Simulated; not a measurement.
Ionisation ladder of neon, from Ne I to Ne V. Each ion is in the ground configuration listed by NIST, and IE = E(next ion) - E(this ion). All-electron calculation, non-relativistic Kohn-Sham, TPSS, spin-polarised, spherical densities, point nucleus; open shells are filled with parallel spins first; meta-GGA in the generalised Kohn-Sham scheme. Program: a radial shooting solver on a logarithmic mesh with Libxc functionals.

\begin{tabular}{lrrrrrrrrr}
species & configuration & E (hartree) & IE, Delta-SCF (eV) & -e(HOMO) (eV) & HOMO & <r> HOMO (bohr) & IE, NIST (eV) & kind & error (eV) \\ \hline
Ne I & [Ne] & -128.98111 & 22.116 & 13.504 & 2p & 0.979 & 21.565 & exp. & +0.551 \\
Ne II & [He] 2s2 2p5 & -128.16836 & 41.384 & 31.281 & 2p down & 0.893 & 40.963 & exp. & +0.421 \\
Ne III & [He] 2s2 2p4 & -126.64751 & 62.931 & 51.876 & 2p down & 0.829 & 63.423 & exp. & -0.492 \\
Ne IV & [He] 2s2 2p3 & -124.33485 & 98.026 & 84.158 & 2p up & 0.744 & 97.190 & semi-emp. & +0.836 \\
Ne V & [He] 2s2 2p2 & -120.73244 & 127.20 & 112.28 & 2p up & 0.701 & 126.25 & exp. & +1.0 \\
\end{tabular}

Reference values: NIST Atomic Spectra Database (exp. = measured, semi-emp. = semi-empirical, theory = theoretical value adopted there). The ionisation energy per charge of the ion left behind rises most, in proportion, at Ne IV ([He] 2s2 2p3), from 20.977 to 24.507 eV. Against the entries that are not theoretical the mean signed error is +0.9 % and the largest +2.6 %. Open shells are spherical and high-spin; term and fine-structure splittings are not resolved.

Timing: 6 timed runs behind this took 0.09 to 2.7 s of wall time each (median 0.1 s), on one thread (processor not recorded).
